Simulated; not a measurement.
Results of a calculation; reference values are marked as such.
Charge is removed step by step from the 4s down level of Rf2+, starting from [Ar] 3d10 4s(up 1, down 1) 4p6 4d10 4f14 5s2 5p6 5d10 5f14 6s2 6p6 7s2. Level of theory: scalar-relativistic Kohn-Sham, PBE, spin-polarised, spherical densities, point nucleus (a radial shooting solver on a logarithmic mesh with Libxc functionals).

removed (e)  E - E(0) (eV)  eigenvalue (eV)  E minus straight line (eV)
0                    0.000          -2240.0                       0.000
0.1                 223.78          -2244.5                      -2.067
0.2                 448.00          -2249.0                      -3.679
0.3                 672.69          -2253.6                      -4.836
0.4                 897.83          -2258.2                      -5.534
0.5                 1123.4          -2262.8                      -5.773
0.6                 1349.5          -2267.4                      -5.550
0.7                 1576.0          -2272.1                      -4.863
0.8                 1803.0          -2276.7                      -3.710
0.9                 2030.5          -2281.4                      -2.089
1                   2258.4          -2286.1                       0.000

Removing the whole electron costs 2258.4 eV by Delta-SCF, against 2240.0 eV from minus the eigenvalue at the starting occupation. Slater's transition state (half an electron removed) gives 2262.8 eV. Integrating minus the eigenvalue over the occupation (Janak's theorem) gives 2262.9 eV. In this scalar-relativistic scheme the density is built from large components alone, so the theorem holds only approximately. The mean slope of the eigenvalue, de/dn, is 46.2 eV per electron.

Run times: 11 timed runs behind this took 0.38 to 0.39 s of wall time each (median 0.39 s), on one thread (processor not recorded).
